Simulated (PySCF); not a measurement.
**Ionisation energy of Np(59+) by level of theory**

Np(59+) [Ar] 3d10 4s2 4p4 [4p1/2^2 4p3/2^2, M_J = 2] → Np(60+) [Ar] 3d10 4s2 4p3 [4p1/2^2 4p3/2^1, M_J = 3/2], as a difference of total energies. Calculation: PySCF 2.14, in an uncontracted even-tempered set (16 s from 10 bohr⁻², ratio 2.8; 14 p from 13 bohr⁻², ratio 2.8; 8 d from 24 bohr⁻², ratio 2.8; 4 f from 57 bohr⁻², ratio 3); the two-component X2C-1e Hamiltonian. Correlated levels: [Ne] frozen; the 78 highest virtual spinors dropped. "Screened" scales the spin-orbit matrix elements by Boettger's factors to mimic the two-electron term; Breit and QED terms are absent.

| method | ionisation energy (eV) |
| --- | --- |
| GHF (spin-free) | 3939.7 |
| GMP2 (spin-free) | 3941.1 |
| GHF (screened spin-orbit) | 3862.6 |
| GMP2 (screened spin-orbit) | 3863.5 |

Breit and QED terms and the two-electron picture change are absent.

The spin-free rows relax to the high-spin LS determinant and lack the spin-orbit shift.

The labels give the starting determinants; with spin-orbit coupling the two ends relaxed to ⟨J²⟩ = 6.00, ⟨L²⟩ = 3.45, ⟨S²⟩ = 1.52 and ⟨J²⟩ = 3.75, ⟨L²⟩ = 2.74, ⟨S²⟩ = 1.59.

For comparison: 3872 ± 7 eV (theoretical estimate listed by NIST; NIST Atomic Spectra Database, ionization energies).
